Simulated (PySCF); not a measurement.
# Running PySCF for Ra²⁺

Input:

```python
from pyscf import gto, dft

mol = gto.M(
    atom='Ra 0 0 0',
    basis='cc-pvdz-dk',
    charge=2,
    spin=0,
    symmetry=True,
    verbose=4,
)
mf = dft.RKS(mol, xc='bp86')
mf = mf.sfx2c1e()
mf.kernel()
mf.analyze()
print('orbital energies (hartree):', mf.mo_energy[..., max(0, mol.nelec[1]-3):mol.nelec[0]+3].round(4))
```

```bash
$ OMP_NUM_THREADS=1 python input.py
```

The log (some set-up lines removed):

```
PySCF version 2.14.0

[INPUT] verbose = 4
[INPUT] num. atoms = 1
[INPUT] num. electrons = 86
[INPUT] charge = 2
[INPUT] spin (= nelec alpha-beta = 2S) = 0
[INPUT] symmetry True subgroup None
[INPUT] Mole.unit = angstrom
[INPUT] Symbol           X                Y                Z      unit          X                Y                Z       unit  Magmom
[INPUT]  1 Ra     0.000000000000   0.000000000000   0.000000000000 AA    0.000000000000   0.000000000000   0.000000000000 Bohr   0.0

nuclear repulsion = 0
point group symmetry = SO3
symmetry origin: [0. 0. 0.]
symmetry axis x: [1. 0. 0.]
symmetry axis y: [0. 1. 0.]
symmetry axis z: [0. 0. 1.]
num. orbitals of irrep s+0 = 8
num. orbitals of irrep p-1 = 7
num. orbitals of irrep p+0 = 7
num. orbitals of irrep p+1 = 7
num. orbitals of irrep d-2 = 5
num. orbitals of irrep d-1 = 5
num. orbitals of irrep d+0 = 5
num. orbitals of irrep d+1 = 5
num. orbitals of irrep d+2 = 5
num. orbitals of irrep f-3 = 1
num. orbitals of irrep f-2 = 1
num. orbitals of irrep f-1 = 1
num. orbitals of irrep f+0 = 1
num. orbitals of irrep f+1 = 1
num. orbitals of irrep f+2 = 1
num. orbitals of irrep f+3 = 1
number of shells = 8
number of NR pGTOs = 311
number of NR cGTOs = 61
basis = cc-pvdz-dk
ecp = {}

******** <class 'pyscf.x2c.sfx2c1e.sfX2C1eSymAdaptedRKS'> ********
method = sfX2C1eSymAdaptedRKS
initial guess = minao
damping factor = 0
level_shift factor = 0
DIIS = <class 'pyscf.scf.diis.CDIIS'>
diis_start_cycle = 1
diis_space = 8
diis_damp = 0
SCF conv_tol = 1e-09
SCF conv_tol_grad = None
SCF max_cycles = 50
direct_scf = True
direct_scf_tol = 1e-13
XC library pyscf.dft.libxc version 7.0.0
    S. Lehtola, C. Steigemann, M. J.T. Oliveira, and M. A.L. Marques.,  SoftwareX 7, 1–5 (2018)
XC functionals = bp86
    A. D. Becke.,  Phys. Rev. A 38, 3098 (1988)
    J. P. Perdew.,  Phys. Rev. B 33, 8822 (1986)
radial grids:
    Treutler-Ahlrichs [JCP 102, 346 (1995); DOI:10.1063/1.469408] (M4) radial grids

becke partition: Becke, JCP 88, 2547 (1988); DOI:10.1063/1.454033
pruning grids: <function nwchem_prune>
grids dens level: 3
symmetrized grids: True
atomic radii adjust function: <function treutler_atomic_radii_adjust>
small_rho_cutoff = 0

******** <class 'pyscf.x2c.sfx2c1e.SpinFreeX2CHelper'> ********
approx = 1e
xuncontract = 1
Freeze 0 electrons in irreps []
    86 free electrons in irreps s+0 p-1 p+0 p+1 d-2 d-1 d+0 d+1 d+2 f-3 f-2 f-1 f+0 f+1 f+2 f+3
Set gradient conv threshold to 3.16228e-05
Initial guess from minao.
tot grids = 24984
init E= -24991.9086352635
HOMO (p+0) = -0.6336205568135  LUMO (s+0) = -0.132186869711778  gap/eV = 13.64471
cycle= 1 E= -24991.4252584603  delta_E= 0.483  |g|= 0.0936  |ddm|=  2.6
HOMO (p+0) = -1.08286902249367  LUMO (s+0) = -0.452282685680022  gap/eV = 17.15913
cycle= 2 E= -24991.4298307113  delta_E= -0.00457  |g|= 0.0171  |ddm|= 0.802
HOMO (p+0) = -1.06647975281682  LUMO (s+0) = -0.445325763455819  gap/eV = 16.90246
cycle= 3 E= -24991.429926813  delta_E= -9.61e-05  |g|= 0.000415  |ddm|= 0.0898
HOMO (p+0) = -1.06614802236583  LUMO (s+0) = -0.445101280210445  gap/eV = 16.89954
cycle= 4 E= -24991.4299268381  delta_E= -2.5e-08  |g|= 9.41e-07  |ddm|= 0.000386
HOMO (p+0) = -1.06614616190902  LUMO (s+0) = -0.445099931887734  gap/eV = 16.89953
cycle= 5 E= -24991.4299268381  delta_E= -3.64e-12  |g|= 6.3e-09  |ddm|= 5.53e-06
HOMO (p+0) = -1.06614615709838  LUMO (s+0) = -0.445099931872305  gap/eV = 16.89953
Extra cycle  E= -24991.4299268381  delta_E= -1.46e-11  |g|= 8.32e-10  |ddm|= 1.2e-08
converged SCF energy = -24991.4299268381
**** SCF Summaries ****
Total Energy =                      -24991.429926838070969
Nuclear Repulsion Energy =               0.000000000000000
One-electron Energy =               -33959.973613053742156
Two-electron Energy =                 8968.543686215673006
Two-electron Coulomb Energy =         9419.848780591733885
DFT Exchange-Correlation Energy =     -451.305094376060424
HOMO-LUMO gap [eV] =                    16.899528570890528
Wave-function symmetry id = 0
**** MO energy ****
[32 lines left out]
MO #33 (p+0 #4), energy= -6.36520072785218 occ= 2
MO #34 (p+1 #4), energy= -6.36520072783019 occ= 2
MO #35 (d-2 #3), energy= -3.00367185760629 occ= 2
MO #36 (d-1 #3), energy= -3.00367185760725 occ= 2
MO #37 (d+0 #3), energy= -3.00367185760574 occ= 2
MO #38 (d+1 #3), energy= -3.0036718575981 occ= 2
MO #39 (d+2 #3), energy= -3.00367185754783 occ= 2
MO #40 (s+0 #6), energy= -1.73899211539776 occ= 2
MO #41 (p-1 #5), energy= -1.06614615710214 occ= 2
MO #42 (p+0 #5), energy= -1.06614615709838 occ= 2
MO #43 (p+1 #5), energy= -1.06614615710564 occ= 2
MO #44 (s+0 #7), energy= -0.445099931872305 occ= 0
MO #45 (d-2 #4), energy= -0.411913652585752 occ= 0
MO #46 (d-1 #4), energy= -0.411913652602861 occ= 0
[15 lines left out]
 ** Mulliken pop on meta-lowdin orthogonal AOs  **
 ** Mulliken pop  **
pop of  0 Ra 1s           2.00000
pop of  0 Ra 2s           2.00000
pop of  0 Ra 3s           2.00000
pop of  0 Ra 4s           2.00000
pop of  0 Ra 5s           1.99999
pop of  0 Ra 6s           1.99860
pop of  0 Ra 7s           0.00103
pop of  0 Ra 8s           0.00038
pop of  0 Ra 2px          2.00000
pop of  0 Ra 2py          2.00000
pop of  0 Ra 2pz          2.00000
pop of  0 Ra 3px          2.00000
[49 lines left out]
 ** Mulliken atomic charges  **
charge of    0Ra =      2.00000
Dipole moment(X, Y, Z, Debye): -0.00000, -0.00000, -0.00000
orbital energies (hartree): [-1.0661 -1.0661 -1.0661 -0.4451 -0.4119 -0.4119]
```

In short: E(SCF) = -24991.429927 Eh, 5 cycles.

It ran on Arm Neoverse V2 (1 thread, shared host) in 20 s, peak memory 0.19 GiB.
